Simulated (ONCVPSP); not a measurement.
## Building the ONCV potential for indium (In) (PBEsol, scalar-relativistic).

The input file (ONCVPSP 4.0.1):

```
# ATOM AND REFERENCE CONFIGURATION
# atsym  z   nc   nv     iexc    psfile
  In 49.00    8    3  -116133      upf
#
#   n    l    f
    1    0    2.00
    2    0    2.00
    2    1    6.00
    3    0    2.00
    3    1    6.00
    3    2   10.00
    4    0    2.00
    4    1    6.00
    4    2   10.00
    5    0    2.00
    5    1    1.00
#
# PSEUDOPOTENTIAL AND OPTIMIZATION
# lmax
    2
#
#   l,   rc,      ep,       ncon, nbas, qcut
    0    2.10    0.00    4    8    4.00
    1    2.10    0.00    4    7    4.50
    2    1.35    0.00    3    7   11.90
#
# LOCAL POTENTIAL
# lloc, lpopt,  rc(5),   dvloc0
    4    5    1.25   -1.00
#
# VANDERBILT-KLEINMAN-BYLANDER PROJECTORs
# l, nproj, debl
    0    2    1.40
    1    1    2.60
    2    1    1.80
#
# MODEL CORE CHARGE
# icmod, fcfact, rcfact
    3    3.50    1.50
#
# LOG DERIVATIVE ANALYSIS
# epsh1, epsh2, depsh
   -2.00    5.00    0.02
#
# OUTPUT GRID
# rlmax, drl
    6.00    0.01
#
# TEST CONFIGURATIONS
# ncnf
    4
# nvcnf
#   n    l    f
    3
    4    2   10.00
    5    0    2.00
    5    1    0.00
#
    3
    4    2   10.00
    5    0    1.00
    5    1    0.00
#
    3
    4    2   10.00
    5    0    0.00
    5    1    0.00
#
    3
    4    2   10.00
    5    0    0.00
    5    1    3.00
#
```

Command:

```bash
oncvpsp.x < In.dat > In.out
```

The program printed (shortened: citation, most of the input echo, consistency checks and plot data are left out):

```
ONCVPSP  (Optimized Norm-Conservinng Vanderbilt PSeudopotential)
scalar-relativistic version 4.0.1

#   n    l    f        energy (Ha)
    1    0    2.00    -1.0194076E+03
    2    0    2.00    -1.5264411E+02
    2    1    6.00    -1.3702983E+02
    3    0    2.00    -2.8956103E+01
    3    1    6.00    -2.3843689E+01
    3    2   10.00    -1.5901079E+01
    4    0    2.00    -4.3917621E+00
    4    1    6.00    -2.8671388E+00
    4    2   10.00    -6.8321115E-01
    5    0    2.00    -3.0339436E-01
    5    1    1.00    -9.2565095E-02

Reference configufation results
  iterations    23
  all-electron total energy (Ha)   -5.87895926D+03

Begin loop to  construct optimized pseudo wave functions
and semi-local pseudopoentials for all angular momenta

   Wellstate for l =  0  n =  6
     eigenvalue =   1.0966
     asymptotic potential =   1.5966
     half-point radius =  3.4149

Calculating optimized projector #   1

 for l=   0

    Fraction of norm inside rc  0.332289
    Optimizing pswf for qcut=   3.99 a_B^-1,  ecut=   7.96 Ha
    Residual kinetic energy error=  3.23D-05 Ha
 ERROR pspot:  first pseudo wave function has node,          program will stop
 ERROR pspot: try changing psp parameters for this l
```

The run stopped because the optimised pseudo-wave of the first projector has a node, so the radial equation cannot be inverted for a potential.

The run took about 0.23 s on one core of a shared server CPU.
